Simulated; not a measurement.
Harmonic frequencies (cm⁻¹) at PBE0-D4/def2-TZVP from the program: 442, 442, 648, 795, 813, 898, 1166, 1224, 1491, 1750, 2780, 3708.

Each molecule was computed in one conformer, which needn't be the lowest.

Task: Which molecule is it?
A. `BN=C=O`
B. `BOC#N`
C. `OC1=NB1`
D. `[CH2]1[NH][AlH]1`

Result: C.

Wall-clock times of runs on species here: PBE0-D4/def2-TZVP vibrational analysis (4 runs), 36 to 49 s each. They ran on 2 threads of various AMD EPYC and Arm Neoverse processors. Shared hosts; development build.
